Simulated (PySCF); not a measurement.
Precursor series W OH-CH3. Gas-phase values, no solvent. One relaxed conformer stands for each flexible species; it need not be the lowest.

The charge on the central atom (Mulliken) from two functionals at the same geometries (BP86-D3(BJ)/def2-SVP), both in PySCF: PBE-D3(BJ)/def2-TZVP and B3LYP-D3(BJ)/def2-TZVP. B3LYP has the VWN-RPA correlation part, as in Gaussian. 

```tsv
species	B3LYP-D3(BJ)/def2-TZVP (e)
0 of 6 OH replaced by CH3 ([W(OH)6])	1.54
1 of 6 OH replaced by CH3 ([W(OH)5(CH3)])	1.51
2 of 6 OH replaced by CH3 ([W(OH)4(CH3)2])	1.48
6 of 6 OH replaced by CH3	1.13
```

Problem. What does PBE-D3(BJ)/def2-TZVP give for each?

Solution. 
- 0 of 6 OH replaced by CH3 ([W(OH)6]): 1.24
- 1 of 6 OH replaced by CH3 ([W(OH)5(CH3)]): 1.23
- 2 of 6 OH replaced by CH3 ([W(OH)4(CH3)2]): 1.21
- 6 of 6 OH replaced by CH3: 0.84
Over these rows, drawn at random from the members with no instability flagged (it was tested for open shells, ions and some series alone), PBE minus B3LYP-D3(BJ): mean -0.29 e, from -0.30 e to -0.27 e.
